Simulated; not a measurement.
Results of a calculation; reference values are marked as such.
Md2+, configuration [Rn] 5f13.

Level of theory: Dirac Kohn-Sham, Slater X-alpha with alpha = 1.024, spin-unpolarised, spherical densities, finite nucleus; open shells are shared between the two j in proportion to 2j + 1; Fermi nuclear charge, rms radius 5.89 fm (estimated from 0.836 A^(1/3) + 0.57 fm) (a radial shooting solver on a logarithmic mesh with Libxc functionals).

Energy parts (Ry):
| part | energy |
|---|---|
| total | -72149.3552 |
| kinetic | 93528.8858 |
| electron-nucleus | -190574.0122 |
| Hartree | 26579.0908 |
| exchange | -1683.3197 |

Orbitals (lengths in bohr, moments of r in powers of bohr; <r^-3> diverges for s and p1/2):
orbital     occ.  eigenvalue (Ry)  <r^-3>      <r>
1s1/2          2        -10757.15       -  0.01180
2s1/2          2        -2092.438       -  0.04853
2p1/2          2        -2030.937       -  0.03862
2p3/2          4        -1573.852   50310  0.05015
3s1/2          2        -546.4142       -   0.1269
3p1/2          2        -516.9165       -   0.1183
3p3/2          4        -408.7241   13060   0.1388
3d3/2          4        -361.5551    2355   0.1189
3d5/2          6        -340.8400    1702   0.1248
4s1/2          2        -148.1737       -   0.2730
4p1/2          2        -134.1743       -   0.2694
4p3/2          4        -104.4995    3652   0.3082
4d3/2          4        -82.17653   632.0   0.3011
4d5/2          6        -76.90303   442.9   0.3121
4f5/2          6        -47.37785   116.3   0.2935
4f7/2          8        -45.88827   107.3   0.2988
5s1/2          2        -35.34516       -   0.5523
5p1/2          2        -29.44811       -   0.5670
5p3/2          4        -21.64379   952.6   0.6485
5d3/2          4        -12.93376   142.3   0.7050
5d5/2          6        -11.77380   97.51   0.7326
5f5/2    5.57143         -2.12468   14.45    1.002
5f7/2    7.42857         -1.94902   12.88    1.034
6s1/2          2         -6.09704       -    1.212
6p1/2          2         -4.29945       -    1.338
6p3/2          4         -3.06166   139.9    1.598

The highest occupied level is 5f7/2 at -26.518 eV. For comparison, the ionisation energy in NIST's Atomic Spectra Database is 24.3 eV (semi-empirical). In exact Kohn-Sham theory the highest level is minus the ionisation energy, but local and semilocal functionals leave it too shallow, through self-interaction and a potential that decays too fast; potentials with the right tail come closer. The density falls to 0.001 e/bohr^3 at r = 3.30 bohr. The electron density at the nucleus is 1.331e+07 e/bohr^3. Summed over all electrons, <r^2> = 48.07 bohr^2, which gives a Langevin (diamagnetic) susceptibility term of -38.1 x 10^-6 cm^3/mol.

Beside tabulated values, note that spin-unpolarised runs miss the spin-polarisation part of the exchange energy of open shells.

Cost: the run behind this took 0.14 s of wall time on one thread (processor not recorded).
